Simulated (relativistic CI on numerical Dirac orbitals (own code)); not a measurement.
Computed by Dirac-Coulomb-Breit CI, separate exchange-only KLI orbitals for each configuration, model QED (radiative potential, 1s self-energy scaled to tabulated hydrogen-like ionisation energies), unscaled Slater integrals (own radial code, finite nucleus).

Configurations in the expansion (outside the closed core [Ne]): 3s, 3p, 3d, 4s, 4p, 4d, 4f, 5s, 5p, 5d, 5f, 5g, 6s, 6p, 6d, 7s, 7p. Levels of other configurations are missing.

At this charge energies of transitions that change n are usually good to better than 1 %, and those within a shell (Δn = 0) to a few per cent.

Outline of the computed level scheme of Fm XC. Lowest level of each configuration: 3s ²S1/2 at 0.0 eV; 3p ²P°1/2 at 263.8 eV; 3d ²D3/2 at 2189.9 eV; 4s ²S1/2 at 6958.8 eV; 4p ²P°1/2 at 7065.8 eV; 4d ²D3/2 at 7844.9 eV; 4f ²F°5/2 at 8039.1 eV; 5s ²S1/2 at 10018.6 eV; 5p ²P°1/2 at 10071.6 eV.

Some strong electric-dipole decays among the lowest 15 levels: 4f ²F°7/2 → 3d ²D5/2 (9.2e+14 s⁻¹); 4f ²F°5/2 → 3d ²D3/2 (9.1e+14 s⁻¹); 4d ²D5/2 → 3p ²P°3/2 (4.5e+14 s⁻¹); 4d ²D3/2 → 3p ²P°1/2 (3.0e+14 s⁻¹); 4p ²P°1/2 → 3s ²S1/2 (2.9e+14 s⁻¹); 4s ²S1/2 → 3p ²P°3/2 (2.6e+14 s⁻¹); 5p ²P°1/2 → 3s ²S1/2 (1.6e+14 s⁻¹); 5s ²S1/2 → 3p ²P°3/2 (1.1e+14 s⁻¹).

Timing: the run behind this took 0.76 s of wall time on one thread (processor not recorded).
